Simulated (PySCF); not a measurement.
**Electric field gradients and quadrupole coupling constants**

Compound: C₆H₁₃FOSi₂.
Numbering: `[CH2:1]=[CH:2][Si@@H:3]1[C@@H:4]([CH2:5][F:6])[CH2:7][Si@H:8]1[O:9][CH3:10]` (hydrogens: H11, H12 on C1; H13 on C2; H14 on Si3; H15 on C4; H16, H17 on C5; H18, H19 on C7; H20 on Si8; H21, H22, H23 on C10)

Structure used (GFN2-xTB), in Å, numbered top down from 1:
```xyz
23
C6H13FOSi2 angstrom
C     -3.0815    1.8631    0.8694
C     -2.1126    1.0137    1.1724
Si    -0.8239    0.3840   -0.0428
C     -0.4949   -1.5185    0.1736
C     -1.1179   -2.4494   -0.8449
F     -2.4940   -2.3603   -0.8091
C      1.0481   -1.5581    0.1383
Si     1.4373    0.2795    0.5008
O      2.5709    0.7339   -0.5727
C      3.1640    1.9848   -0.7226
H     -3.8103    2.2016    1.5902
H     -3.1938    2.2573   -0.1274
H     -2.0496    0.6470    2.1900
H     -1.2659    0.7123   -1.4110
H     -0.8363   -1.8378    1.1633
H     -0.8727   -3.5019   -0.6548
H     -0.8191   -2.1826   -1.8644
H      1.4531   -2.2919    0.8318
H      1.3900   -1.8437   -0.8568
H      1.9240    0.5461    1.8656
H      3.9522    1.8989   -1.4710
H      2.4304    2.7236   -1.0548
H      3.5979    2.3254    0.2202
```

Field gradients from the PBE0/pcSseg-1 density (PySCF, non-relativistic), principal values in atomic units, ordered |Vxx| ≤ |Vyy| ≤ |Vzz|:

| atom | Vxx | Vyy | Vzz |
| --- | --- | --- | --- |
| O9 | -0.5078 | -1.2034 | 1.7112 |

Task: Find the asymmetry η = (Vxx − Vyy)/Vzz and the couplings χ = eQV/h (234.96 MHz × Q in barn × V in au), with Q(17O) = −0.0256 b.

Result: 
```csv
atom,environment,nucleus,η,χzz (MHz),χxx (MHz),χyy (MHz)
O9,silyl ether oxygen,17O,0.41,-10.29,3.05,7.24
```

The tensor is traceless: Vxx + Vyy + Vzz = 0.

Task: What is Vzz at O9 in SI units (1 au = 9.71736 × 10²¹ V/m²)?

Result: 1.7112 au = 16.628 × 10²¹ V/m².

Task: What couplings would deuterons (Q(2H) = 0.00286 b) have in place of the hydrogens, at this geometry?

Result: 
```tsv
atom	bonded to	bond length (Å)	Vzz (au)	η	χzz (kHz)
H11	C1	1.079	0.3316	0.04	223
H12	C1	1.078	0.3333	0.05	224
H13	C2	1.083	0.3271	0.04	220
H14	Si3	1.475	0.1570	0.04	106
H15	C4	1.094	0.3036	0.05	204
H16	C5	1.097	0.2863	0.07	192
H17	C5	1.095	0.2876	0.07	193
H18	C7	1.088	0.3221	0.04	216
H19	C7	1.090	0.3149	0.05	212
H20	Si8	1.473	0.1545	0.05	104
H21	C10	1.090	0.3020	0.07	203
H22	C10	1.093	0.2966	0.08	199
H23	C10	1.092	0.2969	0.08	200
```

Geometry: GFN2-xTB, one conformer, isolated molecule. GFN2-xTB bond lengths can be off by several hundredths of an ångström, more for odd bonds, and the gradients follow them. A larger basis could move these couplings by a tenth or more.

The PBE0/pcSseg-1 NMR shielding run behind this (23 atoms in its input) took 2.5 min of wall time on one thread of Arm Neoverse N1, with a peak memory of 1.2 GiB. The host was shared with other jobs, which can slow a run.
